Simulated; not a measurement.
Results of a calculation; reference values are marked as such.
Problem. Coulomb parameter of the 3d shell of the manganese ion Mn+ in the model configuration [Ar] 3d3.5 4s1 4p1.5, as a second difference U = [E(n + 0.25) + E(n - 0.25) - 2 E(n)] / (0.25)^2 with all orbitals relaxed. "Bare": the charge of the atom changes with n. "Screened": the 4p shell takes up the change at fixed total charge, which measures U(3d,3d) + U(4p,4p) - 2 U(3d,4p). Code: a radial shooting solver on a logarithmic mesh with Libxc functionals. Model: scalar-relativistic Kohn-Sham, r2SCAN, spin-unpolarised, spherical densities, finite nucleus; meta-GGA in the generalised Kohn-Sham scheme; Fermi nuclear charge, rms radius 3.7057 fm. Estimate both.

Solution. U(bare) = 15.615 eV, U(screened by 4p) = 5.658 eV, against the Slater integral F0(3d,3d) = 24.087 eV with frozen orbitals.

Timing: 5 timed runs behind this took 0.07 to 0.08 s of wall time each (median 0.08 s), on one thread (processor not recorded).
